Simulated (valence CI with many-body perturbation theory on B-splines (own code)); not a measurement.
# E1 line list for Cf⁸⁵⁺

Calculated by configuration interaction combined with many-body perturbation theory (CI+MBPT): three valence electrons over a frozen Dirac-Fock core [Ne], radial functions for each j: 11 s, 11 p, 10 d, 8 f, 5 g, 2 h, with the one-electron correlation potential Σ1, the two-electron term Σ2, the three-electron term Σ3, Breit, model QED; selected CI, second order for the rest, scaled by the run's own slope (own B-spline code, finite nucleus).

No measured spectrum was set against this ion. As an estimate, large intervals hold to a few tenths of a per cent, small ones and those within an open d or f shell to about a per cent.

Lines 151 to 200 of 585 in falling wavelength, among levels below 54997 × 10³ cm⁻¹, chosen from the strongest by gf and those to the six lowest levels. Wavelengths and rates use the calculated energies. Electric multipoles are in the length gauge, E1 and E2 with the static RPA response of the core. Weak lines are less certain than strong ones. Lines between different terms over intervals too small for the method are left out, as are lines whose strength nearly cancels. The highest levels of a list are the least certain.

Levels are named by their leading jj configuration (3d3/2^4 stands for four electrons in 3d with j = 3/2), which in mixed levels can hold well under half, so a name can repeat and another be missing. Letters in brackets count levels of one name in rising energy.

| λ vac (Å) | Upper | Lower | A (s⁻¹) | log gf | Branch % |
| --- | --- | --- | --- | --- | --- |
| 20.02 | (3p3/2^2 3d5/2) J=5/2 [b] | (3p3/2^3) J=3/2 | 2.41e+12 | -0.06 | 3.9 |
| 20.01 | (3d3/2 3d5/2^2) J=3/2 [a] | (3p3/2 3d3/2 3d5/2) J=5/2 [b] | 5.73e+11 | -0.86 | 2.3 |
| 20.01 | (3p3/2 3d3/2 3d5/2) J=3/2 [b] | (3p3/2^2 3d3/2) J=1/2 | 1.15e+12 | -0.56 | 2.1 |
| 20.00 | (3s 3d3/2 3d5/2) J=5/2 [a] | (3s 3p3/2 3d3/2) J=3/2 [a] | 1.01e+12 | -0.44 | 3.6 |
| 20.00 | (3d3/2 3d5/2^2) J=3/2 [a] | (3p3/2 3d3/2 3d5/2) J=3/2 [a] | 9.82e+11 | -0.63 | 3.9 |
| 19.97 | (3s 3d5/2^2) J=5/2 | (3s 3p3/2 3d5/2) J=3/2 [a] | 3.50e+11 | -0.90 | 11.4 |
| 19.96 | (3s^2 3d5/2) J=5/2 | (3s^2 3p3/2) J=3/2 | 1.30e+12 | -0.33 | 100.0 |
| 19.96 | (3p1/2 3d3/2 3d5/2) J=5/2 [a] | (3p1/2 3p3/2 3d3/2) J=5/2 [a] | 4.40e+11 | -0.80 | 18.2 |
| 19.96 | (3d3/2 3d5/2^2) J=7/2 [a] | (3p3/2 3d3/2 3d5/2) J=7/2 [a] | 6.97e+11 | -0.48 | 2.8 |
| 19.94 | (3p1/2^2 3d5/2) J=5/2 | (3p1/2^2 3p3/2) J=3/2 | 7.02e+11 | -0.60 | 54.8 |
| 19.94 | (3d3/2 3d5/2^2) J=3/2 [b] | (3p3/2 3d3/2 3d5/2) J=5/2 [d] | 1.44e+12 | -0.47 | 5.8 |
| 19.93 | (3s 3p1/2 3d5/2) J=7/2 | (3s 3p1/2 3p3/2) J=5/2 | 1.03e+12 | -0.31 | 95.4 |
| 19.91 | (3p3/2 3d5/2^2) J=3/2 [b] | (3p3/2^2 3d5/2) J=3/2 | 2.34e+12 | -0.25 | 7.1 |
| 19.91 | (3p1/2 3d3/2 3d5/2) J=5/2 [b] | (3s 3d3/2^2) J=3/2 | 4.78e+11 | -0.77 | 1.5 |
| 19.90 | (3d3/2 3d5/2^2) J=11/2 | (3p3/2 3d3/2 3d5/2) J=11/2 | 5.54e+11 | -0.40 | 2.5 |
| 19.88 | (3s 3p3/2 3d5/2) J=7/2 [a] | (3s 3p3/2^2) J=5/2 | 1.45e+12 | -0.16 | 55.8 |
| 19.88 | (3p1/2 3p3/2 3d5/2) J=5/2 [b] | (3p1/2 3p3/2^2) J=3/2 | 1.62e+12 | -0.24 | 6.5 |
| 19.87 | (3d3/2 3d5/2^2) J=1/2 | (3p3/2 3d3/2 3d5/2) J=1/2 [a] | 9.73e+11 | -0.94 | 3.7 |
| 19.85 | (3d3/2 3d5/2^2) J=1/2 | (3p3/2 3d3/2 3d5/2) J=3/2 [a] | 8.64e+11 | -0.99 | 3.3 |
| 19.84 | (3d3/2 3d5/2^2) J=5/2 [a] | (3p3/2 3d3/2 3d5/2) J=5/2 [a] | 3.51e+11 | -0.91 | 1.3 |
| 19.81 | (3p1/2 3d3/2 3d5/2) J=7/2 [b] | (3p1/2 3p3/2 3d3/2) J=5/2 [b] | 9.32e+11 | -0.36 | 3.1 |
| 19.81 | (3s 3p3/2 3d5/2) J=3/2 [b] | (3s 3p3/2^2) J=1/2 | 1.02e+12 | -0.62 | 2.5 |
| 19.80 | (3p3/2 3d3/2 3d5/2) J=5/2 [c] | (3p3/2^2 3d3/2) J=3/2 [a] | 8.09e+11 | -0.54 | 1.5 |
| 19.79 | (3s 3p1/2 3d5/2) J=5/2 [a] | (3s 3p1/2 3p3/2) J=3/2 [a] | 1.19e+12 | -0.38 | 95.5 |
| 19.74 | (3s 3d5/2^2) J=5/2 | (3s 3p3/2 3d5/2) J=7/2 [a] | 2.85e+11 | -1.00 | 9.3 |
| 19.73 | (3p1/2 3d3/2 3d5/2) J=3/2 [b] | (3p1/2 3p3/2 3d3/2) J=1/2 [b] | 6.71e+11 | -0.81 | 2.0 |
| 19.71 | (3d3/2 3d5/2^2) J=3/2 [b] | (3p3/2 3d3/2 3d5/2) J=3/2 [c] | 4.64e+11 | -0.97 | 1.9 |
| 19.69 | (3d3/2 3d5/2^2) J=7/2 [b] | (3p3/2 3d3/2 3d5/2) J=7/2 [b] | 1.01e+12 | -0.33 | 4.2 |
| 19.69 | (3p1/2 3p3/2 3d5/2) J=7/2 [b] | (3s 3p3/2 3d3/2) J=5/2 [a] | 1.37e+12 | -0.20 | 11.2 |
| 19.67 | (3p1/2 3d5/2^2) J=1/2 | (3p1/2 3p3/2 3d5/2) J=3/2 [b] | 1.59e+12 | -0.73 | 51.6 |
| 19.63 | (3p1/2 3d5/2^2) J=7/2 | (3p1/2 3p3/2 3d5/2) J=7/2 [a] | 5.08e+11 | -0.63 | 21.0 |
| 19.61 | (3p3/2 3d3/2 3d5/2) J=3/2 [b] | (3p3/2^2 3d3/2) J=3/2 [a] | 7.22e+11 | -0.78 | 1.3 |
| 19.60 | (3s 3d3/2 3d5/2) J=3/2 [a] | (3s 3p3/2 3d3/2) J=1/2 [a] | 6.96e+11 | -0.79 | 2.8 |
| 19.58 | (3p1/2 3d5/2^2) J=3/2 | (3p1/2 3p3/2 3d5/2) J=3/2 [a] | 1.22e+12 | -0.55 | 45.6 |
| 19.56 | (3p1/2 3d5/2^2) J=9/2 | (3p1/2 3p3/2 3d5/2) J=9/2 | 4.95e+11 | -0.55 | 24.2 |
| 19.55 | (3s 3d5/2^2) J=1/2 | (3s 3p3/2 3d5/2) J=1/2 | 8.81e+11 | -1.00 | 22.9 |
| 19.54 | (3p1/2 3d5/2^2) J=5/2 | (3p1/2 3p3/2 3d5/2) J=5/2 [a] | 1.21e+12 | -0.38 | 49.5 |
| 19.51 | (3d3/2 3d5/2^2) J=9/2 | (3p3/2 3d3/2 3d5/2) J=9/2 [a] | 5.98e+11 | -0.47 | 2.5 |
| 19.47 | (3s 3p1/2 3d5/2) J=5/2 [b] | (3s 3p1/2 3p3/2) J=5/2 | 2.44e+11 | -1.08 | 20.7 |
| 19.44 | (3d5/2^3) J=9/2 | (3p3/2 3d5/2^2) J=11/2 | 1.72e+11 | -1.01 | 5.0 |
| 19.42 | (3s 3d5/2^2) J=5/2 | (3s 3p3/2 3d5/2) J=5/2 [a] | 1.60e+12 | -0.26 | 52.1 |
| 19.38 | (3d3/2 3d5/2^2) J=5/2 [b] | (3p3/2 3d3/2 3d5/2) J=5/2 [b] | 5.15e+11 | -0.76 | 2.1 |
| 19.35 | (3s 3d3/2 3d5/2) J=9/2 | (3s 3p3/2 3d3/2) J=7/2 | 1.21e+12 | -0.17 | 2.9 |
| 19.35 | (3s 3d5/2^2) J=3/2 | (3s 3p3/2 3d5/2) J=3/2 [a] | 9.27e+11 | -0.68 | 23.9 |
| 19.35 | (3s 3p1/2 3d5/2) J=3/2 | (3s 3p1/2 3p3/2) J=5/2 | 3.44e+10 | -2.11 | 1.4 |
| 19.25 | (3d5/2^3) J=3/2 | (3p3/2 3d5/2^2) J=5/2 [a] | 1.08e+12 | -0.62 | 27.1 |
| 19.15 | (3s 3d5/2^2) J=9/2 | (3s 3p3/2 3d5/2) J=9/2 | 7.14e+11 | -0.41 | 26.7 |
| 19.07 | (3s 3d3/2 3d5/2) J=7/2 [b] | (3s 3p3/2 3d3/2) J=7/2 | 2.16e+11 | -1.03 | 0.6 |
| 18.96 | (3s 3p3/2 3d5/2) J=7/2 [b] | (3s 3p3/2^2) J=5/2 | 6.64e+11 | -0.54 | 1.7 |
| 18.93 | (3p3/2 3d5/2^2) J=7/2 [b] | (3p3/2^2 3d5/2) J=7/2 | 8.89e+11 | -0.42 | 2.7 |

Time and hardware: the run behind this took 63 s on one thread of Arm Neoverse V1. The host was shared with other jobs.
